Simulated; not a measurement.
A set of 12 reactions (ligand exchange), with CCSD(T)/CBS values in kJ/mol:

```csv
reaction,ΔE
`B[SiH]([GeH3])C=O` + `O[Si](F)(Cl)Cl` → `F[Si](Cl)(Cl)[O][GeH3]` + `B[SiH2]C=O`,-14.0
`O=CC(O)[SiH2]O` + H₂S → `O[SiH2]S` + `O=CCO`,-68.6
`NC(N)(N)[SiH3]` + `NC(O)=S` → `OC(=S)N[SiH3]` + `NC(N)N`,-88.8
`NB[SiH2]O` + `O[SiH2]F` → `NBO[SiH2]F` + `O[SiH3]`,-141.4
`F[Si](Cl)(Cl)S[SiH2]Cl` + CH₃OH → `CO[SiH2]Cl` + `F[Si](S)(Cl)Cl`,-40.1
`O[SiH](O)C[SiH](O)F` + `O[SiH](O)F` → `O[SiH](O)O[SiH](O)F` + `C[SiH](O)F`,-103.4
`C#[C][SnH]([Cl])[Cl]` + H–F → `[F][SnH]([Cl])[Cl]` + `C#C`,-33.4
`C#CSB[SiH2]C` + `B[SeH]` → `B[Se][SiH2]C` + `BSC#C`,-69.2
`CN([SiH2]O)[SiH2]Cl` + `C[NH][GeH3]` → `C[N]([GeH3])[SiH2]O` + `CN[SiH2]Cl`,-11.8
`[OH][GeH2][SiH2][SiH3]` + `FC1NCO1` → `FC1OCN1[SiH3]` + `[OH][GeH2][SiH3]`,-39.5
`BC1O[AsH][SiH2]1` + H₂Te → `B[TeH]` + `C1O[AsH][SiH2]1`,-58.3
`OC(O)(O)O[SiH3]` + `O[AsH2]` → `[SiH3]O[AsH2]` + `OC(O)(O)O`,-11.6
```

Calculated with an electronic-structure code (gas phase, PBE0-D4/def2-TZVP geometries, no zero-point term in ΔE). CCSD(T)/CBS is the MP2 limit (def2-TZVPP, def2-QZVPP) plus CCSD(T) − MP2 in def2-TZVPP, frozen cores. This one scheme is used for every species. Functionals use def2-TZVPP. B3LYP here is the variant with VWN-RPA as its local correlation; programs differ in this. Elements past krypton have def2 core potentials. For As, Ge, Se, Sn, Te outer-core shells are correlated without core-valence functions, which leaves a few kJ/mol of doubt a bond. Scalar relativity is left out up to krypton. One conformer a species, not always the lowest.

Question: Give the mean, mean absolute and largest difference (level minus CCSD(T)/CBS, kJ/mol) for: PBE-D4, ωB97X-V, ωB97M-V, B2PLYP, PBE, PBE0, B3LYP, HF/def2-TZVPP, CCSD/def2-TZVPP, CCSD(T)/def2-TZVPP, MP2/def2-QZVPP, HF/CBS(def2), MP2/CBS(def2), CCSD/CBS(def2). (Estimate.)

Answer: Computed: 
```json
{"level": "PBE-D4", "mean": "9.4", "mean absolute": "11.1", "largest": "21.7"}
{"level": "ωB97X-V", "mean": "-0.3", "mean absolute": "3.3", "largest": "-12.0"}
{"level": "ωB97M-V", "mean": "0.3", "mean absolute": "3.6", "largest": "12.2"}
{"level": "B2PLYP", "mean": "-3.9", "mean absolute": "4.0", "largest": "-9.8"}
{"level": "PBE", "mean": "6.8", "mean absolute": "9.7", "largest": "22.0"}
{"level": "PBE0", "mean": "3.9", "mean absolute": "6.2", "largest": "15.0"}
{"level": "B3LYP", "mean": "-4.4", "mean absolute": "5.1", "largest": "-19.6"}
{"level": "HF/def2-TZVPP", "mean": "-17.2", "mean absolute": "17.2", "largest": "-36.1"}
{"level": "CCSD/def2-TZVPP", "mean": "-2.2", "mean absolute": "3.4", "largest": "-8.8"}
{"level": "CCSD(T)/def2-TZVPP", "mean": "0.3", "mean absolute": "2.4", "largest": "7.0"}
{"level": "MP2/def2-QZVPP", "mean": "-1.3", "mean absolute": "3.1", "largest": "-8.2"}
{"level": "HF/CBS(def2)", "mean": "-18.6", "mean absolute": "18.6", "largest": "-39.0"}
{"level": "MP2/CBS(def2)", "mean": "-1.0", "mean absolute": "3.0", "largest": "-7.7"}
{"level": "CCSD/CBS(def2)", "mean": "-2.4", "mean absolute": "2.4", "largest": "-4.7"}
```

The largest T1 diagnostic in the set is 0.016, for `B[SiH2]C=O` (customary mark 0.02).

CCSD(T)/CBS is a level of theory with its own doubt, and the functionals carry their triple-zeta basis error, so these figures describe this set and don't rank the functionals.

Wall-clock times of runs on species here (2 to 14 atoms): PBE-D4/def2-TZVPP single point (48 runs), 0.2 to 9.5 s each on 2 to 4 threads, plus one NVIDIA H100 GPU for 6 of the runs; wB97X-V/def2-TZVPP single point (48 runs), 0.4 to 15 s each on 2 to 4 threads, plus one NVIDIA H100 GPU for 6 of the runs; wB97M-V/def2-TZVPP single point (48 runs), 0.55 to 24 s each on 2 to 4 threads, plus one NVIDIA H100 GPU for 6 of the runs; CCSD(T)/def2-QZVPP single point (10 runs), 0.75 s to 7.5 min each on 2 to 3 threads, plus one NVIDIA H100 GPU for 3 of the runs; PBE0-D4/def2-TZVP relaxation (48 runs), 0.6 s to 4 min each on 2 to 4 threads, plus one NVIDIA H100 GPU for 6 of the runs; PBE0-D4/def2-TZVP vibrational analysis (32 runs), 1.2 s to 4.9 min each on 2 to 4 threads, plus one NVIDIA H100 GPU for one of the runs. They ran on various AMD EPYC, Arm Neoverse and Intel Xeon processors (where recorded). Some hosts and some GPUs were shared, so the times are rough. The program was a development build.
